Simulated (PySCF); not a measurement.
## Electron correlation in Cf (californium, neutral)

[Rn] 5f10 6d2, one real determinant (an excited configuration). Computed with PySCF 2.14 in cc-pVDZ-X2C (9s8p6d4f1g, 100 functions), with the spin-free X2C one-electron Hamiltonian (Gaussian nucleus). Frozen: [Xe] 4f14 5d10; 20 electrons correlated.

MP2 pair energies summed by pair of shells (mhartree):

| pair | energy | share (%) |
| --- | --- | --- |
| 5f-5f | -242.59 | 34.7 |
| 5f-6p | -236.36 | 33.8 |
| 6p-6p | -87.52 | 12.5 |
| 5f-6s | -44.13 | 6.3 |
| 6p-6d | -29.05 | 4.2 |
| 5f-6d | -27.41 | 3.9 |
| 6s-6p | -23.72 | 3.4 |
| 6s-6s | -4.03 | 0.6 |
| 6d-6d | -2.80 | 0.4 |
| 6s-6d | -2.30 | 0.3 |

Total MP2 correlation energy: -699.93 mhartree.

Same-spin part -279.07 and opposite-spin part -420.86 mhartree; SCS-MP2 scales them by 1/3 and 6/5 to -598.05 mhartree.

The reference is one real determinant that mixes LS terms of this configuration.
